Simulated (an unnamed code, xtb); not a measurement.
Molecule: C2H8AlO, net charge 1, singlet state. It need not be the lowest isomer of its formula. 
Coordinates optimised at B3LYP-D3(BJ)/def2-TZVP (unnamed code):
SMILES: [CH3][Al+](<-[OH2])[CH3]
```xyz
12

Al     0.1606    -0.1339     0.1269
C      1.8146    -0.0362    -0.8418
H      2.5923    -0.6130    -0.3378
H      2.1717     0.9939    -0.9271
H      1.7129    -0.4355    -1.8548
C     -0.7973    -0.8120     1.6455
H     -1.6451    -1.4330     1.3432
H     -1.1863    -0.0035     2.2708
H     -0.1462    -1.4264     2.2702
O     -1.0957     0.9135    -0.8657
H     -0.9008     1.3861    -1.6903
H     -2.0241     1.0524    -0.6205
```
Charge +1, spin multiplicity 1.

Harmonic wavenumbers from GFN2-xTB (xtb, at its own minimum), cm⁻¹: 104, 115, 156, 176, 212, 240, 378, 384, 530, 535, 558, 589, 649, 654, 773, 1267, 1277, 1384, 1386, 1397, 1401, 1403, 2904, 2905, 2908, 2911, 2946, 2949, 3418, 3449.

Problem. Give the harmonic wavenumbers at B3LYP-D3(BJ)/def2-TZVP (unnamed code, finite differences of forces, unscaled).

Solution. 54, 55, 157, 162, 170, 320, 381, 456, 571, 576, 615, 690, 727, 746, 799, 1254, 1257, 1434, 1440, 1443, 1446, 1640, 3026, 3027, 3092, 3092, 3109, 3109, 3706, 3786 cm⁻¹. Zero-point energy 60.5 kcal/mol.

Problem. From these and the geometry, give the ideal-gas thermochemistry at 298.15 K and 1 atm (rigid rotor, harmonic oscillator).

Solution. Point group C2v, rotational symmetry number 2. Rotational constants 6.212, 4.343, 2.64 GHz. S(trans) 38.86, S(rot) 24.54, S(vib) 22.58, S(elec, spin only) 0.00, S 86.0 cal/(mol K). H(298) - H(0) 5.79 kcal/mol; G - E(el) 40.7 kcal/mol.
